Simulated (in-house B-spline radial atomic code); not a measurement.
Inner levels of oganesson as electrons are removed. A shift is the extra binding of the orbital against the neutral atom ([Rn] 5f14 6d10 7s2 7p6). The density at the nucleus is averaged over the nuclear charge. Computed with a radial B-spline atomic code at the basis-set limit: Dirac-Hartree-Fock, jj configuration that fills j = l - 1/2 first, finite nuclei.

For ions that NIST doesn't list, the configuration is carried over from the isoelectronic series.

A number in brackets counts the electrons of a j subshell.

```csv
ion,configuration,shift of 4d5/2 (eV),shift of 4s1/2 (eV),shift of 4p3/2 (eV),radius of 4d5/2 (bohr),radius of 4s1/2 (bohr),radius of 4p3/2 (bohr),Σ<r²> (bohr²),change of density at nucleus (bohr⁻³)
Og18+,[Rn] 5f14,328.47,329.62,328.83,0.25106,0.20791,0.24835,20.106,-2497.7
Og19+,[Rn] 5f5/2(6) 5f7/2(7),367.82,369.55,368.28,0.25095,0.20788,0.24828,19.373,24.2
Og20+,[Rn] 5f5/2(6) 5f7/2(6),407.98,410.33,408.55,0.25083,0.20784,0.2482,18.669,2625.8
Og21+,[Rn] 5f5/2(6) 5f7/2(5),?,?,?,?,?,?,?,?
Og22+,[Rn] 5f5/2(6) 5f7/2(4),?,?,?,?,?,?,?,?
Og23+,[Rn] 5f5/2(6) 5f7/2(3),533.2,537.68,534.11,0.25042,0.20772,0.24794,16.72,10922
Og24+,[Rn] 5f5/2(6) 5f7/2(2),576.48,581.76,577.52,0.25027,0.20768,0.24784,16.118,13849.2
Og25+,[Rn] 5f5/2(6) 5f7/2(1),620.52,626.64,621.68,0.25011,0.20763,0.24774,15.537,16857.4
Og26+,[Rn] 5f5/2(6),665.3,672.31,666.59,0.24994,0.20758,0.24763,14.976,19949
Og27+,[Rn] 5f5/2(5),711.59,719.41,712.92,0.24978,0.20752,0.24751,14.442,23264.7
Og28+,[Rn] 5f5/2(4),758.62,767.28,759.98,0.24961,0.20747,0.24739,13.926,26665.4
Og29+,[Xe] 4f14 5d10 5f5/2(6) 5f7/2(2) 6s2 6p1/2(1),742.3,748.56,742.69,0.24996,0.2076,0.2477,11.6,15797.8
Og30+,[Xe] 4f14 5d10 5f5/2(6) 5f7/2(2) 6s2,779.88,786.47,780.25,0.24987,0.20757,0.24764,10.915,8384.4
Og31+,[Xe] 4f14 5d10 5f5/2(6) 5f7/2(1) 6s2,?,?,?,?,?,?,?,?
Og32+,[Xe] 4f14 5d10 5f5/2(6) 6s2,874.86,883.42,875.47,0.24949,0.20746,0.24739,10.024,14299.9
Og33+,[Xe] 4f14 5d10 5f5/2(5) 6s2,924.21,933.69,924.83,0.24931,0.20739,0.24726,9.6082,17568.5
Og34+,[Xe] 4f14 5d10 5f5/2(4) 6s2,974.26,984.7,974.91,0.24911,0.20733,0.24712,9.2044,20917
Og35+,[Xe] 4f14 5d10 5f5/2(3) 6s2,1025.01,1036.46,1025.68,0.24891,0.20726,0.24698,8.8123,24348.9
```

Task: Fill in the row of Og21+.

Result: shift of 4d5/2 (eV): 448.94; shift of 4s1/2 (eV): 451.95; shift of 4p3/2 (eV): 449.62; radius of 4d5/2 (bohr): 0.25071; radius of 4s1/2 (bohr): 0.2078; radius of 4p3/2 (bohr): 0.24812; Σ<r²> (bohr²): 17.994; change of density at nucleus (bohr⁻³): 5309.3.

Task: Fill in the row of Og22+.

Result: shift of 4d5/2 (eV): 490.68; shift of 4s1/2 (eV): 494.4; shift of 4p3/2 (eV): 491.48; radius of 4d5/2 (bohr): 0.25057; radius of 4s1/2 (bohr): 0.20776; radius of 4p3/2 (bohr): 0.24803; Σ<r²> (bohr²): 17.345; change of density at nucleus (bohr⁻³): 8073.8.

Task: Fill in the row of Og31+.

Result: shift of 4d5/2 (eV): 827.01; shift of 4s1/2 (eV): 834.57; shift of 4p3/2 (eV): 827.5; radius of 4d5/2 (bohr): 0.24969; radius of 4s1/2 (bohr): 0.20751; radius of 4p3/2 (bohr): 0.24752; Σ<r²> (bohr²): 10.462; change of density at nucleus (bohr⁻³): 11301.5.

Timing: 19 timed runs behind this needed 0.82 to 3.4 s of wall time each (median 1.3 s), on one thread (processor not recorded).
